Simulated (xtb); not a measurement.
Someone meant to run xtb with GFN2-xTB on CF₂, triplet, geometry from GFN2-xTB.

xtb was given this input:
```
$ xtb mol.xyz --gfn 2 --chrg 0 --uhf 2 --iterations 3 --json

# file mol.xyz
3

F     -1.12581513    -0.20827277     0.03627766
C     -0.01622539     0.50613994     0.03483249
F      1.13663206    -0.12915386    -0.05949931
```

The log (banner, timings and long lists left out):

```
          :  net charge                          0          :
          :  unpaired electrons                  2          :
          ...................................................

 iter      E             dE          RMSdq      gap      omega  full diag
   1    -11.4224001 -0.114224E+02  0.343E+00   11.71       0.0  T
   2    -11.4226294 -0.229366E-03  0.209E+00   11.69       1.0  T
   3    -11.4227495 -0.120053E-03  0.156E-01   11.64       1.0  T

   *** convergence criteria cannot be satisfied within 3 iterations ***

         #    Occupation            Energy/Eh            Energy/eV
      -------------------------------------------------------------
         1        2.0000           -0.8855226             -24.0963
       ...           ...                  ...                  ...
         4        2.0000           -0.6165613             -16.7775
         5        2.0000           -0.6024069             -16.3923
         6        2.0000           -0.5943352             -16.1727
         7        2.0000           -0.5626176             -15.3096
         8        2.0000           -0.5571489             -15.1608
         9        1.0000           -0.4302817             -11.7086
ERROR STOP

Error termination. Backtrace:
        10        1.0000           -0.3497307              -9.5167 (HOMO)
        11                          0.0782015               2.1280 (LUMO)
        12                          0.1748101               4.7568
      -------------------------------------------------------------
                  HL-Gap            0.4279322 Eh           11.6446 eV
             Fermi-level           -0.3147399 Eh           -8.5645 eV

 transition dipole moment (au) for excitation:           9          10
     X       Y       Z
  -0.0153   0.0231  -0.3433  total (au/Debye):    0.344   0.875
 dE (eV)             :    2.192
 oscillator strength :  0.90085E-02

########################################################################
[ERROR] Program stopped due to fatal error
-3- Single point calculation terminated
-2- xtb_calculator_singlepoint: Electronic structure method terminated
-1- scf: Self consistent charge iterator did not converge
########################################################################

abnormal termination of xtb
```

### Question
Why isn't this the intended calculation, and what should change?

### Answer
--iterations 3 is too few SCF cycles. The run doesn't converge: `-1- scf: Self consistent charge iterator did not converge`. Mend: leave the default.
```diff
-$ xtb mol.xyz --gfn 2 --chrg 0 --uhf 2 --iterations 3 --json
+$ xtb mol.xyz --gfn 2 --chrg 0 --uhf 2 --json
```
The mended run converges in 8 cycles to a total energy of -11.39739 Eh. Its electronic energy, the quantity in the log's E column (without the repulsion term), is -11.42275 Eh.
